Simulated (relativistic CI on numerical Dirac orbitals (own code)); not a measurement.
## Line list: Forbidden lines, No79+

Computed by Dirac-Coulomb-Breit CI, separate exchange-only KLI orbitals for each configuration, a model potential for QED, unscaled Slater integrals (own radial code, finite nucleus).

CI space (outside the closed core [Ne]): 3s2 3p6 3d5, 3s2 3p5 3d6, 3s2 3p4 3d7, 3s 3p6 3d6, 3p6 3d7, 3s 3p5 3d7, 3s2 3p6 3d4 4s, 3s2 3p6 3d4 4p, 3s2 3p4 3d6 4s, 3s2 3p6 3d4 4d, 3s2 3p5 3d5 4s, 3s2 3p6 3d4 4f, 3s2 3p4 3d6 4p, 3s2 3p5 3d5 4p, 3s2 3p6 3d3 4s2, 3s 3p5 3d6 4s, 3s2 3p6 3d3 4s 4p, 3s 3p5 3d6 4p, 3s 3p6 3d5 4s, 3s2 3p5 3d4 4s2. Levels of other configurations are missing.

| λ vac (Å) | Lower | Upper | Type | A (s⁻¹) | gf | Branching (%) |
| --- | --- | --- | --- | --- | --- | --- |
| 35.824 | 3s2 3p6 3d5 4G_7/2 [4] | 3s2 3p6 3d5 4F_5/2 [22] | M1 | 1.07e+08 | 1.24e-04 | 24.0 |
| 35.924 | 3s2 3p6 3d5 2D_3/2 [10] | 3s2 3p6 3d5 2D_5/2 [27] | M1 | 8.87e+07 | 1.03e-04 | 56.9 |
| 35.948 | 3s2 3p6 3d5 6S_5/2 [2] | 3s2 3p6 3d5 4P_3/2 [17] | M1 | 1.47e+08 | 1.14e-04 | 23.2 |
| 35.996 | 3s2 3p6 3d5 2F_7/2 [8] | 3s2 3p6 3d5 2G_9/2 [25] | M1 | 9.28e+07 | 1.80e-04 | 84.1 |
| 36.041 | 3s2 3p6 3d5 2G_9/2 [6] | 3s2 3p6 3d5 2G_7/2 [23] | M1 | 7.77e+07 | 1.21e-04 | 38.9 |
| 36.319 | 3s2 3p6 3d5 4D_3/2 [5] | 3s2 3p6 3d5 4F_5/2 [22] | M1 | 6.48e+07 | 7.69e-05 | 14.5 |
| 36.765 | 3s2 3p6 3d5 2H_11/2 [3] | 3s2 3p6 3d5 2H_9/2 [19] | M1 | 7.47e+07 | 1.51e-04 | 19.5 |
| 36.814 | 3s2 3p6 3d5 4G_7/2 [4] | 3s2 3p6 3d5 2H_9/2 [19] | M1 | 4.88e+07 | 9.92e-05 | 12.8 |
| 36.834 | 3s2 3p6 3d5 4G_11/2 [12] | 3s2 3p6 3d5 2H_11/2 [38] | M1 | 2.75e+08 | 6.70e-04 | 55.8 |
| 37.010 | 3s2 3p6 3d5 4D_7/2 [13] | 3s2 3p6 3d5 2F_7/2 [39] | M1 | 1.71e+08 | 2.81e-04 | 25.7 |
| 37.088 | 3s2 3p6 3d5 6S_5/2 [11] | 3s2 3p6 3d5 4P_5/2 [37] | M1 | 6.98e+08 | 8.64e-04 | 73.6 |
| 37.231 | 3s2 3p6 3d5 4G_9/2 [14] | 3s2 3p6 3d5 2F_7/2 [39] | M1 | 2.21e+08 | 3.67e-04 | 33.2 |
| 37.266 | 3s2 3p6 3d5 4G_9/2 [14] | 3s2 3p6 3d5 2H_11/2 [38] | M1 | 8.54e+07 | 2.13e-04 | 17.4 |
| 37.453 | 3s2 3p6 3d5 2I_13/2 [15] | 3s2 3p6 3d5 2H_11/2 [38] | M1 | 7.15e+07 | 1.80e-04 | 14.5 |
| 37.500 | 3s2 3p6 3d5 6S_5/2 [2] | 3s2 3p6 3d5 4D_7/2 [13] | M1 | 1.05e+08 | 1.77e-04 | 25.0 |
| 37.504 | 3s2 3p6 3d5 2F_7/2 [8] | 3s2 3p6 3d5 2G_7/2 [23] | M1 | 8.44e+07 | 1.42e-04 | 42.3 |
| 37.567 | 3s2 3p6 3d5 4G_7/2 [4] | 3s2 3p6 3d5 2F_5/2 [18] | M1 | 1.33e+08 | 1.69e-04 | 35.7 |
| 37.587 | 3s2 3p6 3d5 2G_9/2 [6] | 3s2 3p6 3d5 2G_7/2 [20] | M1 | 7.52e+07 | 1.28e-04 | 57.1 |
| 37.913 | 3s2 3p6 3d5 4D_1/2 [16] | 3s2 3p6 3d5 4D_3/2 [40] | M1 | 2.14e+08 | 1.84e-04 | 25.9 |
| 37.985 | 3s2 3p6 3d5 2D_5/2 [7] | 3s2 3p6 3d5 2D_3/2 [21] | M1 | 1.12e+08 | 9.70e-05 | 67.5 |
| 38.003 | 3s2 3p6 3d5 2G_9/2 [6] | 3s2 3p6 3d5 2H_9/2 [19] | M1 | 2.20e+08 | 4.77e-04 | 57.6 |
| 38.012 | 3s2 3p6 3d5 4P_3/2 [17] | 3s2 3p6 3d5 4D_3/2 [40] | M1 | 3.37e+08 | 2.92e-04 | 40.7 |
| 38.112 | 3s2 3p6 3d5 4D_3/2 [5] | 3s2 3p6 3d5 2F_5/2 [18] | M1 | 5.29e+07 | 6.92e-05 | 14.2 |
| 38.162 | 3s2 3p6 3d5 4D_3/2 [5] | 3s2 3p6 3d5 4P_3/2 [17] | M1 | 3.18e+08 | 2.78e-04 | 50.2 |
| 38.262 | 3s2 3p6 3d5 4D_3/2 [5] | 3s2 3p6 3d5 4D_1/2 [16] | M1 | 3.57e+08 | 1.57e-04 | 67.4 |
| 38.320 | 3s2 3p6 3d5 2D_5/2 [1] | 3s2 3p6 3d5 4D_3/2 [5] | M1 | 3.44e+08 | 3.03e-04 | 100.0 |
| 38.488 | 3s2 3p6 3d5 2F_7/2 [8] | 3s2 3p6 3d5 4F_5/2 [22] | M1 | 1.52e+08 | 2.03e-04 | 34.2 |
| 38.613 | 3s2 3p6 3d5 4D_7/2 [13] | 3s2 3p6 3d5 4P_5/2 [37] | M1 | 1.59e+08 | 2.14e-04 | 16.8 |
| 38.709 | 3s2 3p6 3d5 2F_5/2 [18] | 3s2 3p6 3d5 2F_7/2 [39] | M1 | 1.06e+08 | 1.90e-04 | 15.9 |
| 38.814 | 3s2 3p6 3d5 2H_11/2 [3] | 3s2 3p6 3d5 2I_13/2 [15] | M1 | 5.21e+07 | 1.65e-04 | 99.8 |
| 38.887 | 3s2 3p6 3d5 2D_5/2 [1] | 3s2 3p6 3d5 4G_7/2 [4] | M1 | 1.64e+08 | 2.98e-04 | 99.9 |
| 39.017 | 3s2 3p6 3d5 2H_11/2 [3] | 3s2 3p6 3d5 4G_9/2 [14] | M1 | 9.50e+07 | 2.17e-04 | 33.8 |
| 39.059 | 3s2 3p6 3d5 6S_5/2 [2] | 3s2 3p6 3d5 6S_5/2 [11] | M1 | 6.39e+08 | 8.77e-04 | 89.8 |
| 39.072 | 3s2 3p6 3d5 4G_7/2 [4] | 3s2 3p6 3d5 4G_9/2 [14] | M1 | 1.51e+08 | 3.47e-04 | 53.9 |
| 39.318 | 3s2 3p6 3d5 4G_7/2 [4] | 3s2 3p6 3d5 4D_7/2 [13] | M1 | 1.49e+08 | 2.77e-04 | 35.7 |
| 39.503 | 3s2 3p6 3d5 2H_11/2 [3] | 3s2 3p6 3d5 4G_11/2 [12] | M1 | 2.41e+08 | 6.76e-04 | 85.7 |
| 39.633 | 3s2 3p6 3d5 2F_7/2 [8] | 3s2 3p6 3d5 2H_9/2 [19] | M1 | 3.82e+07 | 8.99e-05 | 10.0 |
| 39.731 | 3s2 3p6 3d5 2D_5/2 [7] | 3s2 3p6 3d5 2F_5/2 [18] | M1 | 1.32e+08 | 1.87e-04 | 35.4 |
| 39.786 | 3s2 3p6 3d5 2D_5/2 [7] | 3s2 3p6 3d5 4P_3/2 [17] | M1 | 1.12e+08 | 1.06e-04 | 17.6 |
| 40.677 | 3s2 3p6 3d5 2G_9/2 [6] | 3s2 3p6 3d5 4D_7/2 [13] | M1 | 9.30e+07 | 1.84e-04 | 22.2 |
| 40.846 | 3s2 3p6 3d5 2D_5/2 [1] | 3s2 3p6 3d5 6S_5/2 [2] | M1 | 4.02e+08 | 6.03e-04 | 100.0 |
| 40.935 | 3s2 3p6 3d5 2G_9/2 [6] | 3s2 3p6 3d5 4G_11/2 [12] | M1 | 4.00e+07 | 1.21e-04 | 14.2 |
| 41.036 | 3s2 3p6 3d5 4G_7/2 [4] | 3s2 3p6 3d5 6S_5/2 [11] | M1 | 4.73e+07 | 7.16e-05 | 6.6 |
| 41.695 | 3s2 3p6 3d5 2D_5/2 [7] | 3s2 3p6 3d5 4D_7/2 [13] | M1 | 6.60e+07 | 1.38e-04 | 15.8 |
| 42.719 | 3s2 3p6 3d5 2D_3/2 [10] | 3s2 3p6 3d5 4F_5/2 [22] | M1 | 1.05e+08 | 1.72e-04 | 23.5 |

Terms are leading LS components. Brackets give the number of a level in order of energy, since labels repeat. The list gives strong lines, with weight on those to low levels, among the lowest 400 of 9879 levels, so that lines to higher ones, which can be the strongest, are missing. Levels whose partners in the same complex of configurations lie outside the list can be far off, and so can their lines. Rates are taken at the computed energies, electric ones in the length gauge.

At this charge energies of transitions that change n are usually good to better than 1 %, and those within a shell (Δn = 0) to a few per cent.

LS names give the leading component of a level, which can be under half, so a name can repeat, a term be missing and a line seem to break the LS rules.

Time and hardware: the run behind this took 19 s (wall time) on one thread (processor not recorded).
